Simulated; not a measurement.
## A rate constant, worked out

An elementary step of SnH₃F, closed shell (SnH₃F ([F][SnH3]) → SnH₂ + HF; Sn–F, Sn–H broken or loosened, F–H formed or tightened). The start structure is the reactant molecule, and the electronic barrier above it is 2.316 eV by CCSD(T) at an estimated basis limit (MP2 extrapolated from triple and quadruple zeta, plus CCSD(T) − MP2 in triple zeta). Basis: def2-TZVPP and def2-QZVPP; cores frozen in the correlated methods. Filled d shells of the heavier atoms are correlated. Core potentials replace the inner electrons of the atoms past krypton. The def2 sets are not built for correlating such inner shells, so the correlated values are less sure here. Extrapolation: Hartree–Fock as exp(−7.88 √X), correlation as X^−2.97. Harmonic wavenumbers at PBE0-D4/def2-TZVP, in cm⁻¹:

Start: 506, 507, 611, 699, 699, 712, 1971, 1980, 1980.

Saddle: 1328i, 397, 402, 579, 623, 773, 1769, 1888, 1893.

Work out the transition-state-theory rate constant at 700 K from these numbers alone (harmonic vibrations; rotation, path degeneracy and anharmonicity left out), and the Wigner tunnelling factor. Use 1 cm⁻¹ = 1.2398 × 10⁻⁴ eV and k_B = 8.617 × 10⁻⁵ eV/K.

Zero-point energies, half the sums: start 9665/2 cm⁻¹ = 0.5992 eV; saddle, real modes only, 8324/2 cm⁻¹ = 0.5160 eV.
Barrier with zero-point energy: 2.316 + 0.5160 − 0.5992 = 2.2328 eV.
k_BT = 0.06032 eV, so the barrier is 37.02 k_BT.
Vibrational partition functions from the zero-point level, ln q = −Σ ln(1 − exp(−hν/k_BT)): start 2.064, saddle 2.144.
k = (k_BT/h) exp(ln q‡ − ln q) exp(−E0/k_BT), with log₁₀(k_BT/h in s⁻¹) = 13.16: log₁₀ k = 13.16 + (0.080 − 37.02)/2.3026 = -2.88, so k ≈ 1 × 10^(-3) s⁻¹.
Wigner factor: 1 + (hν‡/k_BT)²/24 = 1 + (2.73)²/24 = 1.31. A change of 1 kcal/mol (0.043 eV) in the barrier would change k by a factor of 2.1 at this temperature.

No T1 diagnostic of these runs exceeds 0.019. The restricted Hartree–Fock reference is unstable towards an unrestricted one at one or more of these structures.

Losses and insertions of silylenes and their heavier kin drive the gas-phase chemistry of silicon and germanium vapour deposition.

Labels in which every atom is bracketed show which atoms are joined, not bond orders.

For scale, one of the runs: CCSD(T)/def2-TZVPP, 123 basis functions, launched by `dft run in.yaml --threads 2 --pin off --events-out ev --progress --plain --max-ram 4352MiB`. Time: 11 s of wall clock on 2 CPU threads of an Arm Neoverse V1; the host was shared. Peak host memory: 0.65 GiB.
